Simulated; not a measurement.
A set of 12 reactions (ligand exchange), with CCSD(T)/CBS values in kJ/mol:

| reaction | ΔE |
| --- | --- |
| `[SiH3][NH][SbH2]` + `O[SiH3]` → `[SiH3][O][SbH2]` + `N[SiH3]` | -15.8 |
| `F/C=N/[SiH3]` + HCl → `[SiH3]Cl` + `N=CF` | -45.9 |
| `C#[C][SnH]([Cl])[Cl]` + H₂S → `[SH][SnH]([Cl])[Cl]` + `C#C` | -46.9 |
| `P[SeH]` + `OPO` → `OP(O)[SeH]` + PH₃ | -12.4 |
| `[SiH3]C1BN1` + `C=C(F)S` → `C=C(F)S[SiH3]` + `B1CN1` | -64.7 |
| `[SiH3][Si@H]1O[C@@H]1Br` + `[OH][Mg][F]` → `[F][Mg][O][SiH3]` + `BrC1O[SiH2]1` | -116.6 |
| `CCBBO` + `O[SiH3]` → `CCBO[SiH3]` + `BO` | -171.2 |
| `OC[SiH](O)[SiH3]` + `N=C([SiH3])S` → `N=C([SiH3])S[SiH3]` + `OC[SiH2]O` | -55.1 |
| `B[SiH](C)[SiH3]` + `CN(C)N` → `CN(C)N[SiH3]` + `B[SiH2]C` | -21.6 |
| `CC(S)N[SiH3]` + `O[SiH](O)S` → `O[SiH](O)S[SiH3]` + `CC(N)S` | -10.2 |
| `O[Si]([SiH3])([SiH3])S` + `NC([SiH3])S` → `NC([SiH3])S[SiH3]` + `O[SiH]([SiH3])S` | -54.0 |
| `[CH3][AlH][CH3]` + `FCS` → `[CH3][AlH][S]CF` + CH₄ | -125.9 |

Gas-phase electronic energies from the program, PBE0-D4/def2-TZVP geometries. CCSD(T)/CBS adds triple-zeta CCSD(T) − MP2 to the extrapolated MP2 energy (def2 sets, frozen cores). This one scheme is used for every species. Functionals use def2-TZVPP. B3LYP here is the variant with VWN-RPA as its local correlation; programs differ in this. def2 core potentials past Kr. For Br, Mg, Sb, Se, Sn outer-core shells are correlated without core-valence functions, which leaves a few kJ/mol of doubt a bond. Scalar relativity is left out up to krypton. One conformer a species, not always the lowest.

(1) Give the mean, mean absolute and largest difference (level minus CCSD(T)/CBS, kJ/mol) for: PBE-D4, r2SCAN-D4, ωB97X-V, ωB97M-V, r2SCAN, B3LYP, HF/def2-TZVPP, SCS-MP2/def2-TZVPP, CCSD/def2-TZVPP, HF/def2-QZVPP, MP2/def2-QZVPP, SCS-MP2/def2-QZVPP, MP2/CBS(def2), CCSD/CBS(def2). (An estimate is asked.)

The largest T1 diagnostic in the set is 0.014, for `N=C([SiH3])S[SiH3]` (customary mark 0.02).

CCSD(T)/CBS is a level of theory with its own doubt, and the functionals carry their triple-zeta basis error, so these figures describe this set and don't rank the functionals.

Results:

(1) The calculation gave: 
```json
{"level": "PBE-D4", "mean": "5.6", "mean absolute": "9.0", "largest": "29.4"}
{"level": "r2SCAN-D4", "mean": "0.4", "mean absolute": "4.3", "largest": "-10.2"}
{"level": "ωB97X-V", "mean": "1.3", "mean absolute": "2.1", "largest": "4.2"}
{"level": "ωB97M-V", "mean": "-0.6", "mean absolute": "1.5", "largest": "-4.1"}
{"level": "r2SCAN", "mean": "0.5", "mean absolute": "4.3", "largest": "9.8"}
{"level": "B3LYP", "mean": "0.8", "mean absolute": "3.0", "largest": "8.1"}
{"level": "HF/def2-TZVPP", "mean": "-5.2", "mean absolute": "8.9", "largest": "-28.2"}
{"level": "SCS-MP2/def2-TZVPP", "mean": "-1.5", "mean absolute": "5.1", "largest": "-11.9"}
{"level": "CCSD/def2-TZVPP", "mean": "1.8", "mean absolute": "3.3", "largest": "9.1"}
{"level": "HF/def2-QZVPP", "mean": "-5.7", "mean absolute": "9.8", "largest": "-31.2"}
{"level": "MP2/def2-QZVPP", "mean": "-2.8", "mean absolute": "3.9", "largest": "-8.8"}
{"level": "SCS-MP2/def2-QZVPP", "mean": "-2.8", "mean absolute": "4.8", "largest": "-12.5"}
{"level": "MP2/CBS(def2)", "mean": "-3.5", "mean absolute": "4.0", "largest": "-9.8"}
{"level": "CCSD/CBS(def2)", "mean": "-0.3", "mean absolute": "1.4", "largest": "-4.1"}
```

Wall times of runs on species here (2 to 15 atoms): PBE-D4/def2-TZVPP single point (47 runs), 0.2 to 6.5 s each on 2 to 4 threads, plus one NVIDIA H100 GPU for one of the runs; r2SCAN-D4/def2-TZVPP single point (47 runs), 0.45 to 10 s each on 2 to 4 threads, plus one NVIDIA H100 GPU for one of the runs; wB97X-V/def2-TZVPP single point (47 runs), 0.45 to 17 s each on 2 to 4 threads, plus one NVIDIA H100 GPU for one of the runs; MP2/def2-QZVPP single point (34 runs), 4.3 to 43 s each on 2 to 4 threads, plus one NVIDIA H100 GPU for one of the runs; PBE0-D4/def2-TZVP relaxation (47 runs), 0.6 to 93 s each on 2 to 4 threads, plus one NVIDIA H100 GPU for 3 of the runs; PBE0-D4/def2-TZVP vibrational analysis (37 runs), 1.5 s to 5.3 min each on 2 to 4 threads, plus one NVIDIA H100 GPU for one of the runs. They ran on various AMD EPYC, Arm Neoverse and Intel Xeon processors (where recorded). Some hosts and some GPUs were shared, and the program was a development build.
